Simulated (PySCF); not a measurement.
Species: C₃H₆ClFSi.
Bonds: F1–Si2, Si2–Cl3, Si2–C4, C4–C5, C5–C6, Si2–C6. Hydrogens: H7, H8 on C4; H9, H10 on C5; H11, H12 on C6.

The closed-shell ground state was solved at several levels (PySCF, density fitting, gas phase, non-relativistic). Geometry: PBE0-D3(BJ)/def2-SVP; no solvent, vibrations or thermal averaging.

```
             level  basis functions  total energy (Eh)  HOMO (eV)  LUMO (eV)  gap (eV)  dipole (D)
     PBE0/pcSseg-1              146          -967.0128      -8.55       0.59      9.14        2.60
     BLYP/pcSseg-1              146          -967.4475      -7.04      -0.15      6.89        2.43
        PBE0/6-31G               74          -966.9079      -8.62       0.60      9.22        3.54
BHandHLYP/pcSseg-1              146          -967.4047      -9.79       1.59     11.38        2.61
    B97-2/pcSseg-1              146          -967.4977      -8.30       0.57      8.87        2.59
  LC-wPBE/pcSseg-1              146          -967.1858     -11.29       2.85     14.14        2.58
     BP86/pcSseg-1              146          -967.5953      -7.30      -0.36      6.94        2.52
       PBE0/STO-3G               44          -955.8774      -5.89       4.24     10.13        2.60
CAM-B3LYP/pcSseg-1              146          -967.4554      -9.91       1.70     11.61        2.54
     OPBE/pcSseg-1              146          -967.3560      -7.17      -0.27      6.90        2.53
      KT2/pcSseg-1              146          -976.8165      -7.29      -0.43      6.86        2.52
```

(1) What might HF/pcSseg-1 (146 basis functions) give for the same quantities?

(2) Over all these levels, which gives the widest orbital gap and which the narrowest?

(3) How much does the basis alone move the frontier levels among the 3 PBE0 rows?

(4) In the pcSseg-1 basis, how does the gap go with the fixed share of exact exchange?

(5) How far do the dipole and the HOMO energy spread over the levels?

Answers

(1) Total energy -964.9972 Eh, HOMO -11.73 eV, LUMO 3.97 eV, gap 15.70 eV, dipole 2.67 D.

(2) HF/pcSseg-1 (Hartree–Fock, all exact exchange) has the widest, 15.70 eV, and KT2/pcSseg-1 (GGA) the narrowest, 6.86 eV. The two share the basis. From the narrowest to the widest the HOMO moves by -4.44 eV and the LUMO by +4.40 eV.

(3) The HOMO by 2.73 eV and the LUMO by 3.65 eV. By rising basis size (HOMO, LUMO in eV): STO-3G -5.89, 4.24; 6-31G -8.62, 0.60; pcSseg-1 -8.55, 0.59.

(4) KT2 (0 %) 6.86 eV; BLYP (0 %) 6.89 eV; OPBE (0 %) 6.90 eV; BP86 (0 %) 6.94 eV; B97-2 (21 %) 8.87 eV; PBE0 (25 %) 9.14 eV; BHandHLYP (50 %) 11.38 eV; HF (100 %) 15.70 eV. Each rise in the share widens the gap here.

(5) The dipole runs from 2.43 to 3.54 D (mean 2.64 D) and the HOMO from -11.73 to -5.89 eV.

Time and hardware: 12 timed runs behind this (inputs of 12 atoms) took 3.8 to 25 s of wall time each (median 20 s), on one thread of Arm Neoverse V1. Of these: PBE0/STO-3G NMR shielding, 3.8 s; HF/pcSseg-1 NMR shielding, 11 s; B97-2/pcSseg-1 NMR shielding, 17 s; BP86/pcSseg-1 NMR shielding, 21 s; BLYP/pcSseg-1 NMR shielding, 22 s; LC-wPBE/pcSseg-1 NMR shielding, 25 s. The times give a sense of scale, and aren't a controlled comparison. The hosts were shared, so the times are rough.
